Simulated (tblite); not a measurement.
Input of a run (GFN2-xTB geometry optimisation, gas phase (tblite 0.8.0)), started from a force field or distance geometry:
```
{"job": {"kind": "relax", "xc": "GFN2-xTB", "basis": "xTB"}, "charge": 0, "multiplicity": 2}
C      2.162300    -0.668100    -0.802600
O      0.885700    -0.372000    -0.407500
C      0.691900     0.751200     0.369100
F      1.729700     1.556000     0.686500
C     -0.527100     1.128700     0.823500
O     -1.773200     0.578800     0.673900
C     -1.888800    -0.618400    -0.078600
H      2.238500    -1.557200    -1.387700
H      2.965100    -0.015000    -0.519700
H     -0.621800     2.031000     1.416300
H     -2.948300    -0.910700    -0.078900
H     -1.588600    -0.470000    -1.113000
H     -1.329800    -1.433800     0.401000
```

Output (eV, eV/Å):
```
step      E/eV     max force
  0    -663.24115    1.986
  1    -663.32740    0.777
  2    -663.35297    0.407
  3    -663.36311    0.302
  4    -663.37200    0.347
  5    -663.37753    0.218
  6    -663.37983    0.126
  7    -663.38030    0.070
  8    -663.38056    0.063
  9    -663.38069    0.032
 10    -663.38075    0.023
 11    -663.38080    0.022
 12    -663.38086    0.028
 13    -663.38092    0.021
 14    -663.38095    0.014
 15    -663.38097    0.012
 16    -663.38098    0.013
 17    -663.38099    0.010
 18    -663.38100    0.005
```

Problem. Summarise the run.

Solution. The energy falls by 0.140 eV over 18 L-BFGS steps, the largest force on an atom goes from 1.99 to 0.005 eV/Å, and the atoms move by 0.036 Å rms after alignment. The bond that changes most is O2–C3 (ends: oxygen bonded to 2 C; carbon bonded to C, F and O), which shortens by 0.053 Å. Bonds longer at the end by more than 0.005 Å: 2 of 12; shorter: 8. Among the angles that change most is O2–C3–C5, from 122.8° to 128.2°. The energy never rose by more than 1e-5 eV on the way. The first step brought 62 % of the lowering.

Problem. What are the final bond lengths?

Solution. C1–O2 1.350 Å, O2–C3 1.326 Å, C3–F4 1.361 Å, C3=C5 1.347 Å, C5–O6 1.354 Å, O6–C7 1.411 Å, C1–H8 1.068 Å, C1–H9 1.070 Å, C5–H10 1.078 Å, C7–H11 1.089 Å, C7–H12 1.093 Å, C7–H13 1.093 Å. Numbering counts from 1 in the input's order; the species is `[CH2]O/C(F)=C\OC` [radical].

GFN2-xTB frequencies show an imaginary mode (157i cm⁻¹), so the point is no minimum at that level. 2 starts were optimised and ended at 0.00 and 1.61 kcal/mol (GFN2-xTB); the lowest of these is shown.

Conformer computed: `[CH2:1][O:2]/[C:3]([F:4])=[CH:5]\[O:6][CH3:7]`: C1–O2–C3–F4 0°, C3–C5–O6–C7 0°.

One conformer stands for the species.

Wall-clock times with 13 atoms in the input: GFN2-xTB geometry optimisation, 0.13 s; GFN2-xTB harmonic vibrations run, 0.44 s. They ran on one thread of Arm Neoverse N1. Each time covers all that its run computed. The hosts were shared with other jobs, which can slow a run.
